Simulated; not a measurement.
`O=C[SiH](O)S` and `CO[SiH](O)S` differ in one atom or group.

PBE0-D4/def2-TZVP geometries, multiplicity 1. Each molecule was computed in one conformer, which needn't be the lowest.

```
                               property  `O=C[SiH](O)S`
  HOMO–LUMO gap (B3LYP/def2-TZVPP) / eV            4.88
HOMO–LUMO gap (ωB97M-V/def2-TZVPP) / eV            9.87
     LUMO energy (PBE0/def2-TZVPP) / eV           -2.00
  HOMO energy (ωB97M-V/def2-TZVPP) / eV           -9.59
      LUMO energy (PBE/def2-TZVPP) / eV           -3.12
  LUMO energy (ωB97M-V/def2-TZVPP) / eV            0.28
```

Q: What does the change do to each property? (An estimate is asked.)

A: The calculation gave: 
```
                               property  `CO[SiH](O)S`  shift
  HOMO–LUMO gap (B3LYP/def2-TZVPP) / eV           7.57   2.69
HOMO–LUMO gap (ωB97M-V/def2-TZVPP) / eV          12.12   2.25
     LUMO energy (PBE0/def2-TZVPP) / eV           0.48   2.48
  HOMO energy (ωB97M-V/def2-TZVPP) / eV          -9.86  -0.27
      LUMO energy (PBE/def2-TZVPP) / eV          -0.48   2.64
  LUMO energy (ωB97M-V/def2-TZVPP) / eV           2.26   1.98
```

With PBE0 the HOMO falls by 0.30 eV and the LUMO rises by 2.48 eV, so the gap widens by about 2.78 eV. PBE moves the HOMO by -0.47 eV and ωB97M-V by -0.27 eV.

B3LYP here is the variant with VWN-RPA as its local correlation; programs differ in this.

Positive LUMOs are unbound, so they and the gaps depend on the basis.

Wall-clock times of runs on species here (9 to 11 atoms): PBE0-D4/def2-TZVPP single point (2 runs), 2 to 3.6 s each; wB97M-V/def2-TZVPP single point (2 runs), 6.5 to 14 s each; PBE0-D4/def2-TZVP relaxation (2 runs), 26 s to 2.1 min each. They ran on 4 threads of Arm Neoverse V1 or Intel Xeon Platinum 8488C. The hosts were shared, and the program was a development build.
